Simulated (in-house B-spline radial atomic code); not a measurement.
# Ionising Lr⁹⁺ with different functionals

Computed with a radial B-spline atomic code at the basis-set limit: four-component Dirac-Coulomb Hamiltonian, Fermi nucleus of rms radius 5.94651 fm, spin-restricted, spherical fractional occupations for the functionals. The ionisation energy is the difference of two self-consistent energies, [Rn] 5f8 → [Rn] 5f7, without Breit or QED terms; ε is the level of the shell that loses the electron (mean over j). The electron is taken from both j subshells in proportion to 2j + 1, so the result is a j average, not the step between ground levels.

Hybrids are left out here: with spherical fractional occupations of an open shell their exact exchange keeps a self-interaction that integer-occupation calculations don't have.

| method | rung | ΔSCF (eV) | -ε(5f) (eV) |
| --- | --- | --- | --- |
| LDA VWN5 | LDA | 170.83 | 159.11 |
| relativistic LDA | LDA | 171.12 | 159.40 |
| LDA PW92 | LDA | 170.81 | 159.10 |
| LDA exchange-only | LDA | 168.66 | 156.97 |
| PBE | GGA | ? | ? |
| PBEsol | GGA | 170.61 | 158.89 |
| BLYP | GGA | 170.21 | 158.50 |
| RPBE | GGA | ? | ? |
| PW91 | GGA | 170.66 | 158.94 |
| BP86 | GGA | 170.66 | 158.95 |
| AM05 | GGA | 170.67 | 158.95 |
| OLYP | GGA | 171.50 | 159.75 |

Q: What does RPBE give?

A: ΔSCF 170.55 eV, and -ε(5f) = 158.83 eV.

Q: What does PBE give?

A: ΔSCF 170.58 eV, and -ε(5f) = 158.86 eV.

Q: How do they compare with the NIST value?

A: NIST lists 165 eV ± 2.2 (tabulated theory, ground level to ground level). Errors run from +3.66 to +6.50 eV. The correlated functionals all miss on the same side by more than they spread, so the cause is common to them (Breit-QED terms, spin polarisation, the choice among j levels, multiplet and fine-structure energies, or a listed next ion that isn't the cheapest removal here) and closeness doesn't rank the functionals.

Run times: 12 timed runs behind this took 1.9 to 2.2 s of wall time each (median 2 s), on one thread (processor not recorded).
